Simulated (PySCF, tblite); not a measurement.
Isomers of C4H13FSSi2. Level: GFN2-xTB in tblite, geometry and Hessian alike; calculated harmonic values, unscaled, isolated species. This tight-binding method is rough: wavenumbers can miss measured ones by several per cent, in bad cases by 10 to 20. Modes of hydrogen on silicon and sulfur can be 10 to 20 % off. One conformer each.

Electronic energies: PBE0/pcSseg-1 single points on the GFN2-xTB geometries (PySCF, gas phase).

```
                      SMILES  electronic energy, lowest = 0 (kcal/mol)
C[C@@H](CS)[Si@@H](F)C[SiH3]                                      30.2
    CC(C)(C)[Si@H](F)S[SiH3]                                       0.0
      CC(C)(CS)[SiH2][SiH2]F                                      45.1
```

**Question.** How do GFN2-xTB zero-point energies change the relative energies?

**Answer.** 
| SMILES | ZPE (kcal/mol) | of it from modes above 1550 cm⁻¹ | electronic (kcal/mol) | with ZPE, lowest = 0 (kcal/mol) | lowest mode (cm⁻¹) | rings |
| --- | --- | --- | --- | --- | --- | --- |
| CC(C)(C)[Si@H](F)S[SiH3] | 99.5 | 52.3 | 0.0 | 0.0 | 24 | 0 |
| C[C@@H](CS)[Si@@H](F)C[SiH3] | 96.4 | 50.7 | 30.2 | 27.0 | 29 | 0 |
| CC(C)(CS)[SiH2][SiH2]F | 97.0 | 50.7 | 45.1 | 42.5 | 8 | 0 |

The zero-point energies span 3.1 kcal/mol, from `C[C@@H](CS)[Si@@H](F)C[SiH3]` to `CC(C)(C)[Si@H](F)S[SiH3]`. The order is unchanged.

**Question.** And how do the electronic energies of GFN2-xTB itself compare?

**Answer.** `CC(C)(C)[Si@H](F)S[SiH3]` 0.0; `C[C@@H](CS)[Si@@H](F)C[SiH3]` 45.8; `CC(C)(CS)[SiH2][SiH2]F` 43.2 kcal/mol, lowest = 0. Against the energies above, taken from the same isomer `CC(C)(C)[Si@H](F)S[SiH3]`, the largest difference is 15.6 kcal/mol.

Wall-clock times with 21 atoms in the input: PBE0/pcSseg-1 NMR shielding in PySCF (3 runs), 2.1 to 2.7 min each. They ran on one thread of Intel Xeon at 2.5 GHz. Each time covers all that its run computed. The hosts were shared with other jobs.
